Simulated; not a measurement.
One start relaxed at several levels (unnamed code in def2-SVP; PBE unrestricted, r2SCAN unrestricted, PBE0 unrestricted): hexamethyldisilane, multiplicity 1.

```xyz
26

C     -1.8694    -0.7541    -1.6631
Si    -1.1500    -0.1780     0.0508
C     -2.1323     1.3442     0.5987
C     -1.6424    -1.5787     1.3158
Si     1.1470     0.2011    -0.0294
C      1.8512     0.7654     1.6156
C      1.6148     1.5782    -1.2993
C      2.1296    -1.4110    -0.5344
H     -1.3975    -1.6740    -1.9924
H     -1.6646     0.0363    -2.4163
H     -2.9233    -0.9251    -1.6213
H     -3.1673     1.2445     0.6569
H     -1.7736     1.7854     1.5342
H     -1.8808     2.2404    -0.1329
H     -2.6309    -1.7490     1.3675
H     -1.1113    -2.4784     1.0847
H     -1.2746    -1.3018     2.3085
H      2.9185     0.9205     1.5918
H      1.3804     1.6690     2.0110
H      1.6611    -0.0023     2.4006
H      1.2392     1.2705    -2.3036
H      1.0980     2.4986    -1.0760
H      2.6707     1.7132    -1.4180
H      1.8119    -1.7563    -1.5556
H      1.9149    -2.2232     0.1355
H      3.1809    -1.2355    -0.6292
```
Charge 0, spin multiplicity 1.

Bonds are judged by distance (1.2 times the sum of covalent radii, 1.32 for bridging hydrogen, 1.5 where pieces are held stiffly; atoms across a flat four-ring of two O, N, S or halogen bridges, and doubly bridged s-block atoms, are not joined).

```
level                                                  first stationary point  lowering from it (kcal/mol)  final structure  point group  C–Si bonds (Å)  Si–Si bonds (Å)   C–H bonds (Å)  lowest mode (cm⁻¹)  rough cost (core-s, shared machine)
------  ---------------------------------------------------------------------  ---------------------------  ---------------  -----------  --------------  ---------------  --------------  ------------------  -----------------------------------
PBE                                                                   minimum                          0.0       same bonds          D3d           1.906            2.371  1.110 to 1.111                  28                                 2000
r2SCAN  very flat minimum (lowest mode 19 cm⁻¹; its symmetry is not resolved)                          0.0       same bonds          D3d           1.894            2.357  1.103 to 1.104                  19                                 2000
PBE0                                                                  minimum                          0.0       same bonds          D3d           1.894            2.361  1.102 to 1.103                  26                                 4000
```

No other multiplicity that converged ends lower. At the end point <S²> = 0.00.
